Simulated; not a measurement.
`C[Si](O)(Cl)Cl` + NH₃ → `C[Si](N)(O)Cl` + HCl  (ligand exchange at the Si–Cl bond)

Calculated with an electronic-structure code (gas phase, PBE0-D4/def2-TZVP geometries, no zero-point term in ΔE). CCSD(T)/CBS adds triple-zeta CCSD(T) − MP2 to the extrapolated MP2 energy (def2 sets, frozen cores). This one scheme is used for every species. Functionals use def2-TZVPP. Each species was taken in one conformer, which may not be the lowest.

| species | LC-ωPBE energy (Eh) |
| --- | --- |
| `C[Si](O)(Cl)Cl` | -1325.49491 |
| NH₃ | -56.55397 |
| `C[Si](N)(O)Cl` | -921.33776 |
| HCl | -460.69673 |

(1) Work out ΔE.

Largest T1 diagnostic among the species: 0.010.

Results:

(1) ΔE = (-921.33776) + (-460.69673) − (-1325.49491) − (-56.55397) = 0.01439 Eh = +37.8 kJ/mol. CCSD(T)/CBS gives +39.4 kJ/mol.

Leaving LDA and LC-ωPBE aside and taking each functional with its dispersion term where it has one, the values, not all of them listed here, spread over 8.9 kJ/mol, from CAM-B3LYP-D4 to B97M-V. LDA lies −8.3 kJ/mol from PBE without D4. From BLYP to BHLYP (50 % exact exchange), in def2-TZVPP and without D4, ΔE moves by −3.3 kJ/mol.

Wall-clock times of runs on species here (2 to 11 atoms): PBE0-D4/def2-TZVPP single point (4 runs), 0.2 to 3.6 s each; CCSD(T)/def2-TZVPP single point (4 runs), 0.25 s to 3.1 min each. They ran on 2 to 4 threads of AMD EPYC 7R13 or Arm Neoverse V1 (where recorded). Some hosts were shared, so the times are rough. The program was a development build.
